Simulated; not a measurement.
Two members of one family (Onium cations), computed with an electronic-structure code in the gas phase; def2 core potentials for I, no spin–orbit coupling. The two geometries come from different levels. The structures are stationary points that may keep the symmetry of their start.

First: 1-ethyl-3-methylimidazolium (singlet, charge 1, r2SCAN-D4/def2-SVP geometry).

```xyz
19

C     0.627   -1.742   -2.119
C    -0.641   -1.120   -1.560
N    -0.404   -0.427   -0.279
C    -0.228   -1.038    0.944
C     0.022   -0.047    1.856
N    -0.003    1.149    1.169
C     0.206    2.470    1.757
C    -0.261    0.895   -0.121
H     0.393   -2.244   -3.068
H     1.045   -2.496   -1.435
H     1.396   -0.981   -2.315
H    -1.067   -0.375   -2.247
H    -1.419   -1.874   -1.372
H    -0.300   -2.116    1.069
H     0.207   -0.096    2.927
H    -0.567    2.663    2.514
H     0.139    3.227    0.968
H     1.200    2.513    2.222
H    -0.346    1.641   -0.911
```

```csv
level,HOMO (eV),LUMO (eV),gap (eV)
PBE-D4/def2-SVP,-11.08,-5.93,5.15
PBE-D4/def2-TZVP,-11.04,-5.96,5.08
r2SCAN-D4/def2-TZVP,-11.20,-5.77,5.43
PBE0-D4/def2-SVP,-12.15,-4.94,7.21
PBE0-D4/def2-TZVP,-12.07,-4.96,7.11
```

Second: dibenziodolium (singlet, charge 1, PBE-D4/def2-SVP geometry).

```csv
atom,x (Å),y (Å),z (Å)
C1,-2.8792,1.4593,1.5297
C2,-2.9207,1.1834,0.1526
C3,-1.8231,0.6129,-0.5011
C4,-0.6403,0.2988,0.2076
C5,-0.6636,0.6003,1.5868
C6,-1.7273,1.1651,2.2808
I7,1.1974,0.0623,2.4975
C8,1.6633,-0.5480,0.4995
C9,2.8813,-1.1078,0.1290
C10,3.0231,-1.4535,-1.2271
C11,1.9723,-1.2313,-2.1323
C12,0.7652,-0.6638,-1.7093
C13,0.5702,-0.2993,-0.3579
H14,-3.7472,1.9064,2.0368
H15,-3.8282,1.4182,-0.4223
H16,-1.8732,0.4040,-1.5791
H17,-1.6909,1.3794,3.3578
H18,3.7012,-1.2805,0.8403
H19,3.9692,-1.9009,-1.5666
H20,2.0974,-1.5070,-3.1899
H21,-0.0468,-0.4980,-2.4329
```

Task: Estimate how these quantities change from the first to the second (second minus first).

Result: 
| level | Δ HOMO (eV) | Δ LUMO (eV) | Δ gap (eV) |
| --- | --- | --- | --- |
| PBE-D4/def2-SVP | 1.22 | -1.74 | -2.96 |
| PBE-D4/def2-TZVP | 1.19 | -1.69 | -2.88 |
| r2SCAN-D4/def2-TZVP | 1.20 | -1.75 | -2.95 |
| PBE0-D4/def2-SVP | 1.39 | -1.92 | -3.31 |
| PBE0-D4/def2-TZVP | 1.37 | -1.84 | -3.21 |

Wall times: PBE-D4/def2-TZVP single point (4 runs, 19 to 21 atoms), 3.7 to 18 s each; PBE-D4/def2-SVP single point (4 runs, 19 to 21 atoms), 2.1 to 25 s each; PBE0-D4/def2-SVP single point (4 runs, 19 to 21 atoms), 2.9 to 35 s each; PBE-D4/def2-SVP relaxation (21 atoms), 20 s; r2SCAN-D4/def2-TZVP single point (2 runs, 19 to 21 atoms), 9.5 to 36 s each; PBE0-D4/def2-TZVP single point (4 runs, 19 to 21 atoms), 6.5 to 63 s each; r2SCAN-D4/def2-SVP relaxation (19 atoms), 35 s. They ran on 4 threads of Arm Neoverse V1. The times give a sense of scale, and aren't a controlled comparison. The hosts were shared, and the program was a development build.
